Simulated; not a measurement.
PBE against B3LYP (VWN5) for HfH2Cl2, multiplicity 1. Each level is taken at its own relaxed geometries (where no basis is named, def2-TZVP with def2 ECPs; DFT functionals carry a dispersion term only where D3 is named).

The structure compared is the lowest at B3LYP (VWN5) among those that both levels reach and that pass the checks made (modes over 15 cm⁻¹, clear bonding, no singlet with degenerate open orbitals and, where defined, T1 under 0.022 for singlets or 0.03 for open shells and <S²> within 0.1 of the pure value). Its geometry at B3LYP (VWN5):

```xyz
5

Hf    -0.0250    -0.0433     0.0000
H     -0.5727    -0.9920     1.4777
H     -0.5727    -0.9920    -1.4777
Cl     2.3131     0.0160     0.0000
Cl    -1.1427     2.0112     0.0000
```
Charge 0, spin multiplicity 1.

```csv
quantity,PBE,B3LYP (VWN5),PBE − B3LYP (VWN5)
Cs saddle (four-coordinate with largest angles of 141° and 141°; mode on H atoms) above the C2v minimum (kcal/mol),43.7,47.4,-3.7
mean Cl–Hf bond (Å),2.329,2.339,-0.010
mean Hf–H bond (Å),1.846,1.839,+0.006
highest mode (cm⁻¹),1724,1767,-43
harmonic zero-point energy (kcal/mol),8.74,8.96,-0.22
```

Energy differences are electronic, without zero-point terms. The ab initio and DFT runs are restricted. Only some starts were tried; other isomers or loose complexes may lie lower. Modes are matched by rank, not by symmetry. 

B3LYP (VWN5) is itself an approximate functional, so these are differences between two approximations. Differences are taken before rounding.
Like structures have the same bonds, angles within 12° and torsions within 30°; open shells and d-metal species must also agree within 0.045 Å and 12 % in the top mode, and such a diatomic may not be both longer by over 0.015 Å and stiffer by over 3 % at one level, to screen out the grossest mismatches of electronic state.
Spin–orbit coupling is left out, which matters for heavy atoms.
Bonds are judged by distance (1.2 times the sum of covalent radii, 1.32 for bridging hydrogen, 1.5 where pieces are held stiffly; atoms across a flat four-ring of two O, N, S or halogen bridges, and doubly bridged s-block atoms, are not joined).
